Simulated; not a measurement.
Relaxation of Al4Si (start arrangement: planar ring, atoms in the order Al-Si-Al-Al-Al). Method: PBE0-D3(BJ)/def2-TZVP, restricted.

Input:
```yaml
crystal:
  periodic: [false, false, false]
  atoms:
    - { symbol: Al, position_ang: [2.1124, 0.0, 0.0] }
    - { symbol: Si, position_ang: [0.6528, 2.009, 0.0] }
    - { symbol: Al, position_ang: [-1.7089, 1.2416, 0.0] }
    - { symbol: Al, position_ang: [-1.7089, -1.2416, 0.0] }
    - { symbol: Al, position_ang: [0.6528, -2.009, 0.0] }
basis:
  gaussian: { orbitals: def2-TZVP }
hamiltonian:
  xc: pbe0
  dispersion: d3bj
magnetization:
  spin_polarized: false
relax:
  f_tol: 0.004
  max_steps: 150
  escape_saddle: false
```

Output:

```
[...]
integrals: 0.14 GiB planned
1384 factors; their error is unknown
mean field: 1.20 GiB planned
mean field evaluation 1: about -34242.3567 eV, gradient 2.8e1 eV
mean field evaluation 2: about -34196.0931 eV, gradient 8.4e1 eV
mean field evaluation 4: about -34244.5043 eV, gradient 1.7e1 eV
mean field evaluation 8: about -34246.1681 eV, gradient 1.8e-1 eV
mean field evaluation 16: about -34246.2530 eV, gradient 6.0e-3 eV
mean field evaluation 32: about -34246.2530 eV, gradient 2.6e-5 eV
mean field evaluation 64: about -34245.3821 eV, gradient 1.1e0 eV
mean field evaluation 96: about -34246.0671 eV, gradient 1.8e0 eV
mean field -34246.25296542 eV, -1258.5265835351 hartree, gradient 6.4e-6 eV, S^2 0.000000; 8 other end points of the search recorded, 0 dependent functions left out
the calculation of the forces begins
reference -34246.25299078 eV, -1258.5265844671 hartree; 33, 33 occupied and 152, 152 virtual orbitals, 1384 factors
relax step   1: F+E_penalty+E_count = -34246.56149482 eV  Δ(F+E_penalty+E_count) = +0.000e0 eV  max|allowed force component| = 1.409e0 eV/Å  Δτ_max = 0.0000 Å  (369 SCF iters, accepted)
these checks for a lower state are left out or cut short: starts, cluster_reference, orbital_swaps, neighbouring_geometries, increment
integrals: 0.14 GiB planned
1384 factors; their error is unknown
mean field: 1.20 GiB planned
mean field -34246.78474140 eV, -1258.5461259421 hartree, gradient 1.8e-5 eV, S^2 0.000000; 0 other end points of the search recorded, 0 dependent functions left out
the calculation of the forces begins
reference -34246.78476694 eV, -1258.5461268804 hartree; 33, 33 occupied and 152, 152 virtual orbitals, 1384 factors
relax step   2: F+E_penalty+E_count = -34247.09470096 eV  Δ(F+E_penalty+E_count) = -5.332e-1 eV  max|allowed force component| = 6.023e-1 eV/Å  Δτ_max = 0.1942 Å  (46 SCF iters, accepted)
these checks for a lower state are left out or cut short: starts, cluster_reference, orbital_swaps, neighbouring_geometries, increment
integrals: 0.14 GiB planned
1384 factors; their error is unknown
mean field: 1.20 GiB planned
mean field -34246.95988446 eV, -1258.5525623306 hartree, gradient 3.0e-5 eV, S^2 0.000000; 0 other end points of the search recorded, 0 dependent functions left out
the calculation of the forces begins
reference -34246.95991019 eV, -1258.5525632762 hartree; 33, 33 occupied and 152, 152 virtual orbitals, 1384 factors
relax step   3: F+E_penalty+E_count = -34247.27440384 eV  Δ(F+E_penalty+E_count) = -1.797e-1 eV  max|allowed force component| = 5.766e-1 eV/Å  Δτ_max = 0.1918 Å  (43 SCF iters, accepted)
these checks for a lower state are left out or cut short: starts, cluster_reference, orbital_swaps, neighbouring_geometries, increment
integrals: 0.14 GiB planned
1384 factors; their error is unknown
mean field: 1.20 GiB planned
mean field evaluation 128: about -34247.2731 eV, gradient 2.0e-5 eV
mean field -34247.27310486 eV, -1258.5640729682 hartree, gradient 2.0e-5 eV, S^2 0.000000; 0 other end points of the search recorded, 0 dependent functions left out
the calculation of the forces begins
reference -34247.27313057 eV, -1258.5640739128 hartree; 33, 33 occupied and 152, 152 virtual orbitals, 1384 factors
relax step   4: F+E_penalty+E_count = -34247.58493427 eV  Δ(F+E_penalty+E_count) = -3.105e-1 eV  max|allowed force component| = 1.106e0 eV/Å  Δτ_max = 0.1975 Å  (45 SCF iters, accepted)
these checks for a lower state are left out or cut short: starts, cluster_reference, orbital_swaps, neighbouring_geometries, increment
integrals: 0.14 GiB planned
1384 factors; their error is unknown
mean field: 1.20 GiB planned
mean field -34247.72314219 eV, -1258.5806115351 hartree, gradient 1.3e-5 eV, S^2 0.000000; 0 other end points of the search recorded, 0 dependent functions left out
the calculation of the forces begins
reference -34247.72316771 eV, -1258.5806124729 hartree; 33, 33 occupied and 152, 152 virtual orbitals, 1384 factors
relax step   5: F+E_penalty+E_count = -34248.03090754 eV  Δ(F+E_penalty+E_count) = -4.460e-1 eV  max|allowed force component| = 1.686e0 eV/Å  Δτ_max = 0.1950 Å  (43 SCF iters, accepted)
these checks for a lower state are left out or cut short: starts, cluster_reference, orbital_swaps, neighbouring_geometries, increment
integrals: 0.14 GiB planned
1384 factors; their error is unknown
mean field: 1.20 GiB planned
mean field -34248.34138340 eV, -1258.6033314803 hartree, gradient 1.4e-5 eV, S^2 0.000000; 0 other end points of the search recorded, 0 dependent functions left out
the calculation of the forces begins
reference -34248.34140914 eV, -1258.6033324261 hartree; 33, 33 occupied and 152, 152 virtual orbitals, 1384 factors
relax step   6: F+E_penalty+E_count = -34248.63889498 eV  Δ(F+E_penalty+E_count) = -6.080e-1 eV  max|allowed force component| = 1.773e0 eV/Å  Δτ_max = 0.1925 Å  (44 SCF iters, accepted)
these checks for a lower state are left out or cut short: starts, cluster_reference, orbital_swaps, neighbouring_geometries, increment
integrals: 0.14 GiB planned
1384 factors; their error is unknown
mean field: 1.20 GiB planned
mean field -34248.87450339 eV, -1258.6229232788 hartree, gradient 8.7e-5 eV, S^2 0.000000; 0 other end points of the search recorded, 0 dependent functions left out
the calculation of the forces begins
reference -34248.87452949 eV, -1258.6229242377 hartree; 33, 33 occupied and 152, 152 virtual orbitals, 1384 factors
relax step   7: F+E_penalty+E_count = -34249.12360625 eV  Δ(F+E_penalty+E_count) = -4.847e-1 eV  max|allowed force component| = 8.392e-1 eV/Å  Δτ_max = 0.1910 Å  (39 SCF iters, accepted)
these checks for a lower state are left out or cut short: starts, cluster_reference, orbital_swaps, neighbouring_geometries, increment
integrals: 0.14 GiB planned
1384 factors; their error is unknown
mean field: 1.21 GiB planned
mean field evaluation 160: about -34248.9682 eV, gradient 1.6e-5 eV
mean field -34248.96815040 eV, -1258.6263647429 hartree, gradient 8.4e-5 eV, S^2 0.000000; 0 other end points of the search recorded, 0 dependent functions left out
the calculation of the forces begins
reference -34248.96817615 eV, -1258.6263656891 hartree; 33, 33 occupied and 152, 152 virtual orbitals, 1384 factors
relax step   8: F+E_penalty+E_count = -34249.20069122 eV  Δ(F+E_penalty+E_count) = -7.708e-2 eV  max|allowed force component| = 7.254e-1 eV/Å  Δτ_max = 0.1358 Å  (39 SCF iters, accepted)
these checks for a lower state are left out or cut short: starts, cluster_reference, orbital_swaps, neighbouring_geometries, increment
integrals: 0.14 GiB planned
1384 factors; their error is unknown
mean field: 1.21 GiB planned
mean field -34249.00848391 eV, -1258.6278469720 hartree, gradient 2.3e-5 eV, S^2 0.000000; 0 other end points of the search recorded, 0 dependent functions left out
the calculation of the forces begins
reference -34249.00850978 eV, -1258.6278479225 hartree; 33, 33 occupied and 152, 152 virtual orbitals, 1384 factors
relax step   9: F+E_penalty+E_count = -34249.24174877 eV  Δ(F+E_penalty+E_count) = -4.106e-2 eV  max|allowed force component| = 2.409e-2 eV/Å  Δτ_max = 0.0477 Å  (36 SCF iters, accepted)
these checks for a lower state are left out or cut short: starts, cluster_reference, orbital_swaps, neighbouring_geometries, increment
integrals: 0.14 GiB planned
1384 factors; their error is unknown
mean field: 1.21 GiB planned
mean field -34249.00858818 eV, -1258.6278508039 hartree, gradient 8.8e-6 eV, S^2 0.000000; 0 other end points of the search recorded, 0 dependent functions left out
the calculation of the forces begins
reference -34249.00861404 eV, -1258.6278517541 hartree; 33, 33 occupied and 152, 152 virtual orbitals, 1384 factors
relax step  10: F+E_penalty+E_count = -34249.24183422 eV  Δ(F+E_penalty+E_count) = -8.545e-5 eV  max|allowed force component| = 2.499e-3 eV/Å  Δτ_max = 0.0028 Å  (30 SCF iters, accepted)
integrals: 0.14 GiB planned
1384 factors; their error is unknown
mean field: 1.21 GiB planned
mean field evaluation 192: about -34249.0086 eV, gradient 2.5e-2 eV
mean field -34249.00858818 eV, -1258.6278508039 hartree, gradient 8.9e-6 eV, S^2 0.000000; 1 other end points of the search recorded, 0 dependent functions left out
the calculation of the forces begins
reference -34249.00861404 eV, -1258.6278517541 hartree; 33, 33 occupied and 152, 152 virtual orbitals, 1384 factors
Total energy: -34249.24186008 eV, -1258.6364233879 hartree
Atom 0 at     2.588056     0.173132     0.000000 Å, force    -0.000419     0.001164    -0.000000 eV/Å
Atom 1 at     0.261873     0.805892     0.000000 Å, force    -0.000859    -0.002499     0.000000 eV/Å
Atom 2 at    -1.991999     1.661386    -0.000000 Å, force     0.001133     0.000632    -0.000000 eV/Å
Atom 3 at    -1.619952    -0.933150     0.000000 Å, force    -0.002267     0.001057     0.000000 eV/Å
Atom 4 at     0.762222    -1.707260    -0.000000 Å, force     0.002411    -0.000354    -0.000000 eV/Å
Dipole moment:    -0.037209    -0.114786    -0.000000 e Å
```

Vibrations at the relaxed geometry, end of the output:

```
the calculation of the forces begins
reference -34249.00857221 eV, -1258.6278502168 hartree; 33, 33 occupied and 152, 152 virtual orbitals, 1384 factors
WARN: phonons: modes at or below zero, which the zero-point energy, F, S and C_V leave out: 1, the lowest at -28.53 cm⁻¹ …
Total energy: -34249.24186008 eV, -1258.6364233879 hartree
Atom 0 at     2.588056     0.173132     0.000000 Å, force    -0.000418     0.001164     0.000000 eV/Å
Atom 1 at     0.261873     0.805892     0.000000 Å, force    -0.000859    -0.002498    -0.000000 eV/Å
Atom 2 at    -1.991999     1.661386     0.000000 Å, force     0.001133     0.000631    -0.000000 eV/Å
Atom 3 at    -1.619952    -0.933150     0.000000 Å, force    -0.002266     0.001057     0.000000 eV/Å
Atom 4 at     0.762222    -1.707259     0.000000 Å, force     0.002410    -0.000354    -0.000000 eV/Å
Dipole moment:    -0.037210    -0.114784    -0.000000 e Å
Vibrations: -28.53 94.07 106.45 182.43 252.61 300.62 352.03 377.90 445.82 cm⁻¹, zero-point energy 0.130923 eV
```

Outcome: the atoms rearrange to a network that is planar, 7 bonds (2 Al with 2 neighbours, 2 Al with 3 neighbours, 1 Si with 4 neighbours), SMILES [Al]1[Al]2[Al]3[Al][Si]123; not proven a minimum (small imaginary modes left: 28i cm⁻¹). The multiplicity was held at 1; other spin states were not compared, and one may lie lower. Bonds are judged by distance (1.2 times the sum of covalent radii, 1.32 for bridging hydrogen, 1.5 where pieces are held stiffly; atoms across a flat four-ring of two O, N, S or halogen bridges, and doubly bridged s-block atoms, are not joined).
